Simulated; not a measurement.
All-electron atom: Nb27+ in [Ne] 3s1 3p2 4f1 (not the ground configuration). Calculated with a radial shooting solver on a logarithmic mesh with Libxc functionals: scalar-relativistic Kohn-Sham, OLYP, spin-polarised, spherical densities, finite nucleus; open shells are filled with parallel spins first (spin-orbit coupling, left out, can overturn this in heavy ions); Fermi nuclear charge, rms radius 4.324 fm.

Local quantities along the radius. ELF = 1/(1 + alpha^2) is the electron localisation function; alpha = (tau - tau_W)/tau_unif compares the Pauli kinetic energy density with that of the uniform gas (summed over spins); r v_xc is r times the local exchange-correlation potential of spin up (hartree bohr); 4 pi r^2 rho is in e/bohr. tau is taken from the large components.

| r (bohr) | ELF | alpha | r v_xc | 4 pi r^2 rho |
|---|---|---|---|---|
| 0.0022 | 1.000 | 0.02046 | -0.09769 | 3.099 |
| 0.002775 | 1.000 | 0.02134 | -0.1170 | 4.602 |
| 0.003528 | 0.999 | 0.02283 | -0.1416 | 6.840 |
| 0.004449 | 0.999 | 0.02506 | -0.1704 | 9.874 |
| 0.00561 | 0.999 | 0.02840 | -0.2046 | 13.98 |
| 0.007132 | 0.999 | 0.03370 | -0.2458 | 19.51 |
| 0.008995 | 0.998 | 0.04171 | -0.2912 | 26.08 |
| 0.01134 | 0.997 | 0.05473 | -0.3412 | 33.53 |
| 0.01431 | 0.994 | 0.07709 | -0.3938 | 41.07 |
| 0.01819 | 0.986 | 0.1201 | -0.4474 | 47.57 |
| 0.02293 | 0.960 | 0.2034 | -0.4924 | 51.02 |
| 0.02892 | 0.875 | 0.3781 | -0.5223 | 50.65 |
| 0.03648 | 0.650 | 0.7341 | -0.5293 | 47.01 |
| 0.04637 | 0.375 | 1.292 | -0.5255 | 42.84 |
| 0.05848 | 0.304 | 1.512 | -0.5829 | 42.67 |
| 0.07375 | 0.456 | 1.093 | -0.6949 | 48.36 |
| 0.093 | 0.702 | 0.6511 | -0.8057 | 56.34 |
| 0.1182 | 0.832 | 0.4493 | -0.8964 | 58.06 |
| 0.1491 | 0.826 | 0.4596 | -0.9067 | 47.62 |
| 0.188 | 0.571 | 0.8675 | -0.7620 | 30.07 |
| 0.239 | 0.208 | 1.949 | -0.6317 | 16.70 |
| 0.3015 | 0.415 | 1.186 | -0.8559 | 13.00 |
| 0.3802 | 0.654 | 0.7277 | -0.9820 | 11.82 |
| 0.4794 | 0.428 | 1.157 | -0.9274 | 8.037 |
| 0.6095 | 0.102 | 2.959 | -0.6631 | 3.737 |
| 0.7686 | 0.023 | 6.530 | -0.4481 | 1.436 |
| 0.9694 | 0.006 | 13.20 | -0.3983 | 0.4204 |
| 1.222 | 0.001 | 37.37 | -0.4837 | 0.06856 |
| 1.554 | 0.000 | 209.2 | -0.2498 | 0.004041 |

On this mesh the ELF has minima near r = 0.058, 0.24 bohr, which separate the shells, and maxima near 0.13 (0.85), 0.38 (0.65).

Self-consistent cycle (total energy in hartree, residual of the potential): 1: -3266.316769, 4e+01; 2: -3272.487503, 3e+01; 3: -3277.593498, 3e-01; 4: -3277.603111, 1e-01; 5: -3277.601878, 5e-03; 6: -3277.601902, 5e-05; 7: -3277.601902, 1e-05; 8: -3277.601902, 6e-06; 9: -3277.601902, 2e-07; 10: -3277.601902, 1e-07; 11: -3277.601902, 4e-08; 12: -3277.601902, 2e-09.

Time and hardware: the calculation behind this took 0.09 s of wall time on one thread of Arm Neoverse V2. The host was shared, so the time is rough.
